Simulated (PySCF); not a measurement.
C₆H₄INO₂.
Structure used (PBE0-D3(BJ)/def2-SVP), in Å, numbered top down from 1:
```xyz
14
C6H4INO2 angstrom
O      2.8058    0.8221    0.0087
N      2.1255   -0.1639    0.1771
O      2.5453   -1.2756    0.4040
C      0.6648    0.0062    0.1031
C      0.1462    1.2784   -0.1076
C     -1.2363    1.4217   -0.1727
C     -2.0729    0.3148   -0.0311
C     -1.5184   -0.9504    0.1788
I     -2.7765   -2.6167    0.3884
C     -0.1382   -1.1196    0.2508
H      0.8281    2.1215   -0.2155
H     -1.6735    2.4090   -0.3360
H     -3.1561    0.4363   -0.0842
H      0.3301   -2.0897    0.4150
```

The calculation used PBE0-D3(BJ)/def2-SVP geometry optimisation, gas phase, def2 core potentials past Kr in PySCF.

Masses are those of the commonest isotopes; rigid-rotor values at the optimised geometry. 

(1) What are A, B and C (MHz)?

(2) Classify the top.

(3) What does the inertial defect say?

(4) Give the other two planar moments, Paa and Pbb, and the rms extents of the mass along the axes.

(5) Where do the levels up to J = 4 lie, in MHz?

(6) Which types of transition are allowed, and where do some lines up to J = 3 fall?

Results:

(1) Ia = 247.25, Ib = 1372.95, Ic = 1620.10 u·Å²; 505379 MHz·u·Å²/I gives A = 2044, B = 368.1, C = 311.9 MHz.

(2) A near-prolate asymmetric top. Ray's parameter κ = (2B − A − C)/(A − C) = -0.935; −1 is the prolate and +1 the oblate limit.

(3) Not planar: Δ = Ic − Ia − Ib = -0.10 u·Å². For a rigid frame Δ = −2 Σ m c², so Σ m c² = 0.05 u·Å² lies off the ab plane: 0.00 from hydrogen and 0.05 from heavier atoms. The atom farthest from that plane is 0.04 Å away.

(4) Paa = Σ m a² = (Ib + Ic − Ia)/2 = 1372.90 and Pbb = Σ m b² = (Ia + Ic − Ib)/2 = 247.20 u·Å². With the mass M = 248.93 u, the rms extents √(P/M) along a, b and c are 2.35, 1.00, 0.01 Å.

(5) Above 0(0,0):
J = 1: 1(0,1) 680, 1(1,1) 2356, 1(1,0) 2412
J = 2: 2(0,2) 2039, 2(1,2) 3660, 2(1,1) 3828, 2(2,1) 8856, 2(2,0) 8857
J = 3: 3(0,3) 4073, 3(1,3) 5615, 3(1,2) 5952, 3(2,2) 10896, 3(2,1) 10903, 3(3,1) 19417, 3(3,0) 19417
J = 4: 4(0,4) 6780, 4(1,4) 8220, 4(1,3) 8781, 4(2,3) 13615, 4(2,2) 13636, 4(3,2) 22140, 4(3,1) 22140, 4(4,1) 34065, 4(4,0) 34065

(6) The dipole components are |μa| = 2.24 D, |μb| = 3.09 D, |μc| = 0.01 D. Intensities carry the squares of the components, which stand as 0.53 : 1.00 : 0.00 (a : b : c). Some lines, for components of 0.1 D or more:

| type | branch | J(Ka,Kc) | MHz | lower level (cm⁻¹) |
| --- | --- | --- | --- | --- |
| a | Q | 3(1,2) ← 3(1,3) | 337 | 0.187 |
| a | R | 2(1,2) ← 1(1,1) | 1304 | 0.079 |
| a | R | 3(0,3) ← 2(0,2) | 2035 | 0.068 |
| a | R | 3(2,1) ← 2(2,0) | 2046 | 0.295 |
| b | R | 1(1,1) ← 0(0,0) | 2356 | 0.000 |
| b | R | 2(1,2) ← 1(0,1) | 2980 | 0.023 |
| b | Q | 2(2,1) ← 2(1,2) | 5196 | 0.122 |
| b | Q | 3(3,0) ← 3(2,1) | 8514 | 0.364 |
| b | Q | 3(3,1) ← 3(2,2) | 8521 | 0.363 |
| b | R | 3(3,1) ← 2(2,0) | 10559 | 0.295 |
| b | R | 3(3,0) ← 2(2,1) | 10561 | 0.295 |

No frequency check. Zero-point vibration and centrifugal distortion are left out. Quadrupole hyperfine structure (14N, 127I) is left out.

Time and hardware: the PBE0-D3(BJ)/def2-SVP geometry optimisation behind this (14 atoms in its input) took 2.6 min (wall time) on one thread of Intel Xeon Platinum 8488C, with a peak memory of 0.74 GiB. The host was shared with other jobs.
